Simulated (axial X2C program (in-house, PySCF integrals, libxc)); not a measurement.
Which molecule has these constants?

Computed with an in-house all-electron X2C program for linear molecules (integrals from PySCF), spin-free (one-electron X2C) or two-component (2c: spin–orbit coupling with atomic mean-field Coulomb and Gaunt terms, which also bring small scalar terms), in Dyall basis sets with cores contracted in-house; open shells are unrestricted.

A two-component CCSD(T) calculation in a Dyall 3-zeta basis gave Re = 2.835 Å, ωe = 278.7 cm⁻¹, De = 0.64 eV, Ω = 5/2.

**Question.** Which molecule is it?
A. LiBh⁺
B. LiTc⁺
C. LiMn⁺
D. LiRe⁺

**Answer.** A. The others have LiTc⁺ 2.911 Å and 268.0 cm⁻¹ (Ω = 5/2); LiRe⁺ 2.877 Å and 268.8 cm⁻¹ (Ω = 5/2); LiMn⁺ 2.913 Å and 254.7 cm⁻¹ (Ω = 5/2).

Frozen shells (counts by l): LiBh⁺ Bh 6s5p3d2f, Li 1s, 7 electrons correlated; LiTc⁺ Tc 4s3p1d, Li 1s, 7 electrons correlated; LiRe⁺ Re 5s4p2d1f, Li 1s, 7 electrons correlated; LiMn⁺ Mn 3s2p, Li 1s, 7 electrons correlated. Coupled cluster in natural virtuals with an MP2 remainder. Where the outer core of a metal is frozen, bonds come out longer and ionisation energies lower.

Each entry is the lowest single determinant of a limited PBE0 search at one distance. De goes to single-determinant-based atoms at the same level (for ions the charge split of lowest energy) and is withheld (n/a) where an atom does not fit its ground term or J level. Main or longest-lived isotopes. One determinant is a doubtful description, or other states lie close, for LiBh⁺, LiTc⁺, LiRe⁺, LiMn⁺; these need not be ground states, and all values refer to the states named. With several unpaired electrons the Ω given is that of one determinant, not necessarily of the lowest component.

Cost: 4 timed runs behind this (inputs of 2 atoms) took 15 to 25 s of wall time each, on one thread of various AMD EPYC, Arm Neoverse and Intel Xeon processors (where recorded). Some hosts were shared with other jobs, which can slow a run.
